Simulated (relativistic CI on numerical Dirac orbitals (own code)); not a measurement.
## Radial parameters of Ds⁹⁹⁺

Calculated at this level of theory: Dirac-Coulomb-Breit CI, orbitals from a KLI potential per configuration, model QED, unscaled Slater integrals (own radial code, finite nucleus).

Slater integrals F^k, G^k are unscaled and averaged over j, outside the closed core [Ne]; ζ comes from projecting the Hamiltonian with its Breit term on Σ l·s of the shell.

- 3p: ζ(3p) = 1.4951e+07 cm⁻¹; <r>(3p) = 0.1074, <r^2>(3p) = 0.01359 (bohr units).
- 3d: ζ(3d) = 1.6654e+06 cm⁻¹; <r>(3d) = 0.09876, <r^2>(3d) = 0.01126 (bohr units).
- 4p: ζ(4p) = 6.0893e+06 cm⁻¹; <r>(4p) = 0.2046, <r^2>(4p) = 0.04807 (bohr units).

Averages of the first 10 configurations, taken without configuration mixing, which lowers the lowest level and can move excited configurations by several eV; other configurations of the list can lie among them:

```tsv
Configuration	Parity	States	Average energy above the lowest level (eV)
3s	even	2	0.3
3p	odd	6	2153.0
3d	even	10	3694.5
4s	even	2	9054.3
4p	odd	6	9929.1
4d	even	10	10555.7
4f	odd	14	10753.6
5s	even	2	12999.7
5p	odd	6	13434.9
5d	even	10	13748.3
```

Time and hardware: the calculation behind this took 1.2 s (wall time) on one thread (processor not recorded).
